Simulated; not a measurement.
Reactions of C4H5Cl (`C=C=C(C)Cl`).

Isolated molecules relaxed with PBE0-D4/def2-TZVP; ΔE leaves out vibrations. CBS: MP2 limit from def2 TZ/QZ plus the TZ coupled-cluster correction, frozen cores. This one scheme is used for every species. Triplets are unrestricted, without spin–orbit coupling. def2 core potentials past Kr. For Hf outer-core shells are correlated without core-valence functions, which leaves a few kJ/mol of doubt a bond. One conformer a species, not always the lowest.

```csv
reaction,HF/CBS(def2) (kJ/mol),CCSD(T)/CBS(def2) (kJ/mol)
`C=C=C(C)Cl` → `CC1(Cl)C=C1`,74,63
`C=C=C(C)Cl` → `C=C=CCl` + `[CH2]` (triplet),304,454
`C=C=C(C)Cl` + `C[S][Hf]([OH])([F])[Cl]` → `C[O][Hf]([F])([Cl])[S]C` + `C=C=CCl`,51,62
`C=C=C(C)Cl` → `C=CC(=C)Cl`,-59,-59
`C=C=C(C)Cl` + `BCl` → `C=C=C(C)BCl` + HCl,-100,-104
```

Largest T1 diagnostic: 0.015, for `C[S][Hf]([OH])([F])[Cl]`.

Wall times of runs on species here: PBE0-D4/def2-TZVP vibrational analysis (7 runs), 1.5 s to 4 min each. They ran on 2 to 4 threads of various AMD EPYC and Arm Neoverse processors (where recorded). Some shared hosts; development build.
